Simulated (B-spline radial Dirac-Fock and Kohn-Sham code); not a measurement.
# X-ray scattering factor of At⁷⁰⁺

System: astatine as At⁷⁰⁺, 1s2 2s2 2p6 3s2 3p3.

Method: Dirac-Fock densities. Computed with a radial finite-basis atomic code. f₀ is the Fourier transform of the spherical electron density, S the Waller-Hartree incoherent function, and s = sin θ/λ. The electron scattering factor follows from the Mott-Bethe formula f_e = 0.023934 Å⁻¹·(Z − f₀)/s².

```tsv
s (Å⁻¹)	f₀	S	f_e (Å)
0	15.000	0.000	–
0.06	14.995	0.006	465.413
0.07	14.994	0.008	341.944
0.09	14.990	0.013	206.867
0.11	14.985	0.019	138.491
0.13	14.979	0.027	99.165
0.16	14.968	0.040	65.474
0.2	14.950	0.063	41.914
0.24	14.928	0.090	29.116
0.3	14.888	0.140	18.645
0.37	14.830	0.212	12.268
0.46	14.739	0.325	7.947
0.56	14.616	0.476	5.372
0.69	14.424	0.708	3.548
0.85	14.142	1.044	2.347
1.05	13.726	1.525	1.547
1.29	13.153	2.162	1.033
1.59	12.360	2.998	0.688
1.96	11.327	4.011	0.459
2.42	10.070	5.148	0.306
2.98	8.714	6.293	0.206
3.67	7.400	7.404	0.138
4.52	6.251	8.494	0.092
```

f₀ starts at the number of electrons, 15, and has fallen to half at s ≈ 3.62 Å⁻¹. The sum of ⟨r²⟩ over the electrons is 0.1702 bohr². For an ion f_e diverges as s goes to zero, because of the net charge.
